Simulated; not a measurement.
`NB1OC1F` + BH₃ → `BB1OC1F` + NH₃  (formal exchange of groups at a B–N bond)

Computed with an electronic-structure code on PBE0-D4/def2-TZVP structures; ΔE is electronic, products minus reactants. CBS: MP2 limit from def2 TZ/QZ plus the TZ coupled-cluster correction, frozen cores. This one scheme is used for every species. Each species was taken in one conformer, which may not be the lowest.

```json
{"species": "`NB1OC1F`", "CCSD(T)/CBS(def2) energy (Eh)": "-294.35278"}
{"species": "BH₃", "CCSD(T)/CBS(def2) energy (Eh)": "-26.55200"}
{"species": "`BB1OC1F`", "CCSD(T)/CBS(def2) energy (Eh)": "-264.35927"}
{"species": "NH₃", "CCSD(T)/CBS(def2) energy (Eh)": "-56.50880"}
```

Task: Work out ΔE.

Result: ΔE = (-264.35927) + (-56.50880) − (-294.35278) − (-26.55200) = 0.03671 Eh = +1.00 eV.

Largest T1 diagnostic among the species: 0.016.

From r2SCAN to r2SCAN0 (25 % exact exchange), in def2-TZVPP and without D4, ΔE moves by +0.07 eV. In def2-TZVPP, CCSD(T) changes the Hartree–Fock value by −0.17 eV (the triples alone add −0.02 eV) and MP2 changes it by −0.10 eV.

Wall-clock times of runs on species here: PBE0-D4/def2-TZVP vibrational analysis (4 runs), 3.5 s to 1.8 min each. They ran on 2 threads of various AMD EPYC and Arm Neoverse processors (where recorded). Some shared hosts; development build.
